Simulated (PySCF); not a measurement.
Compound: 4-ethynylanisole, C₉H₈O.
Bonds: C1–C2 (triple), C2–C3, C3–C4 (aromatic), C4–C5 (aromatic), C5–C6 (aromatic), C6–O7, O7–C8, C6–C9 (aromatic), C9–C10 (aromatic), C3–C10 (aromatic). Hydrogens: H11 on C1; H12 on C4; H13 on C5; H14, H15, H16 on C8; H17 on C9; H18 on C10.

NICS = −σ at a ghost point: NICS(0) at the centroid of the ring atoms, NICS(1) 1 Å to either side along the normal of their mean plane, zz for the tensor component along that normal. Level: GIAO PBE0/pcSseg-1 (PySCF, non-relativistic, gas phase) on the GFN2-xTB geometry, one conformer.

Ring bond lengths (Å), with Mayer bond orders in brackets: C3–C4 1.392 (1.42), C4–C5 1.383 (1.45), C5–C6 1.391 (1.35), C6–C9 1.397 (1.37), C9–C10 1.376 (1.50), C10–C3 1.397 (1.38).

Q: Give the NICS values of each ring in ppm.

A: 
```
              ring                                              type  NICS(0)  NICS(1), two faces  NICS(1)zz, two faces  rms pucker (Å)  centre to ring atoms, mean (Å)
C3–C4–C5–C6–C9–C10  6-membered carbocycle; formal bonds all aromatic     -9.3       -10.8 / -10.8         -25.7 / -25.7            0.00                            1.39
```

Q: What do they say, and how far can they be read as aromaticity?

A: 
- C3–C4–C5–C6–C9–C10: mean NICS(1)zz -25.7 ppm, shielded, aromatic by this magnetic criterion (flat ring, no four-coordinate atom).

Q: What does the geometric index give? Use HOMA with the parameters of Krygowski (1993).

A: 
- C3–C4–C5–C6–C9–C10: HOMA 0.98 = 1 − EN − GEO, with mean bond length 1.389 Å, EN = α(Ropt − mean)² = 0.000 and GEO = α × variance = 0.016. The geometric and the magnetic index point the same way.

Q: Give the inner angles of the rings and the Hirshfeld charges of the ring atoms.

A: 
- C3–C4–C5–C6–C9–C10: C3 119.0° (-0.008 e), C4 120.8° (-0.038 e), C5 120.0° (-0.075 e), C6 119.3° (+0.080 e), C9 120.6° (-0.065 e), C10 120.3° (-0.037 e); sum 720.0° against 720° for a flat convex ring.

On an Arm Neoverse V1 with one thread, on a shared host, this took 45 s of wall time (grids of density and orbitals included) and 0.94 GiB of memory at its peak. This is the whole shielding run at PBE0/pcSseg-1, SCF included.

Shape of the structure used: `[CH:1]#[C:2][c:3]1[cH:4][cH:5][c:6]([O:7][CH3:8])[cH:9][cH:10]1`: C5–C6–O7–C8 0°.
